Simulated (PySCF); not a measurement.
**[Bi(CH3)3]2+ at several levels of theory**

Computed with PySCF 2.14.0 (density fitting, no spin-orbit coupling) at the geometry relaxed with B3LYP:

```xyz
13
[Bi(CH3)3]2+ (singlet)
Bi    0.0000    0.0000    0.0014
C     2.2785    0.0019   -0.0263
H     2.5297   -0.2464   -1.0743
H     2.5933    1.0139    0.2669
H     2.5817   -0.7964    0.6707
C    -1.1409    1.9723   -0.0263
H    -1.0515    2.3140   -1.0743
H    -2.1747    1.7389    0.2669
H    -0.6011    2.6340    0.6707
C    -1.1376   -1.9742   -0.0263
H    -1.4783   -2.0676   -1.0743
H    -0.4186   -2.7529    0.2669
H    -1.9805   -1.8376    0.6707
```

```json
{"level": "B3LYP", "basis": "Bi def2-SVP with ECP60, C def2-SVP, H def2-SVP", "state": "singlet", "HOMO (eV)": "-18.96", "gap (eV)": "4.16", "charge on Bi1 (e)": "1.04", "dipole about the centre of mass (D)": "0.23", "largest force component (eV/Å)": "0.01"}
{"level": "PBE0", "basis": "the same", "state": "singlet", "HOMO (eV)": "-19.23", "gap (eV)": "4.70", "charge on Bi1 (e)": "1.09", "dipole about the centre of mass (D)": "0.23", "largest force component (eV/Å)": "0.37"}
{"level": "wB97X", "basis": "the same", "state": "singlet", "HOMO (eV)": "-21.31", "gap (eV)": "8.83", "charge on Bi1 (e)": "1.07", "dipole about the centre of mass (D)": "0.22", "largest force component (eV/Å)": "0.58"}
{"level": "TPSS", "basis": "the same", "state": "singlet", "HOMO (eV)": "-18.19", "gap (eV)": "2.97", "charge on Bi1 (e)": "1.06", "dipole about the centre of mass (D)": "0.24", "largest force component (eV/Å)": "0.10"}
{"level": "BLYP", "basis": "the same", "state": "singlet", "HOMO (eV)": "-17.97", "gap (eV)": "2.71", "charge on Bi1 (e)": "0.99", "dipole about the centre of mass (D)": "0.25", "largest force component (eV/Å)": "0.25"}
{"level": "B3LYP", "basis": "Bi x2c-SVPall, C x2c-SVPall, H x2c-SVPall", "state": "singlet", "HOMO (eV)": "-18.99", "gap (eV)": "4.14", "charge on Bi1 (e)": "1.05", "dipole about the centre of mass (D)": "0.23", "largest force component (eV/Å)": "0.12"}
```

Charges are Mulliken's, which hang on the basis. The relaxation used the grid (50, 194), these runs (75, 302) or, all-electron (x2c bases, spin-free X2C Hamiltonian), (99, 590).

(1) What does B3LYP with Bi def2-TZVP with ECP60, C def2-TZVP, H def2-TZVP give here?

A frequency check found unstable modes (3, the lowest at -27 cm⁻¹), so the relaxed geometry is a saddle point, or these are noise.

Results:

(1) state singlet, HOMO (eV) -18.83, gap (eV) 4.11, charge on Bi1 (e) 1.13, dipole about the centre of mass (D) 0.21, largest force component (eV/Å) 0.38. Time: 25 s on 2 threads of Arm Neoverse V2, on a shared host, from free ions and atoms.
